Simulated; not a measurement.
Results at the PBE0-D4/def2-TZVP geometry: HOMO–LUMO gap (PBE0/def2-TZVPP) 7.03 eV; HOMO–LUMO gap (B3LYP/def2-TZVPP) 6.45 eV; size of the dipole moment (ωB97M-V/def2-TZVPP) 3.33 D.

Each molecule was computed in one conformer, which needn't be the lowest.

Question: Which molecule gave them?
A. `C[O][AlH][CH2]Cl`
B. `C=C(S)[SiH2][SiH3]`
C. `O[CH2][Ga]([OH])[F]`
D. `BCOC(F)F`

Answer: C. The others give `C=C(S)[SiH2][SiH3]`: 6.05, 5.65, 1.16; `C[O][AlH][CH2]Cl`: 7.22, 6.74, 2.11; `BCOC(F)F`: 6.62, 6.14, 2.73.

B3LYP here is the variant with VWN-RPA as its local correlation; programs differ in this.

Wall-clock time of a run on species here: PBE0-D4/def2-TZVP vibrational analysis, 2.1 min. It ran on 4 threads of Arm Neoverse V2. Shared host; development build.
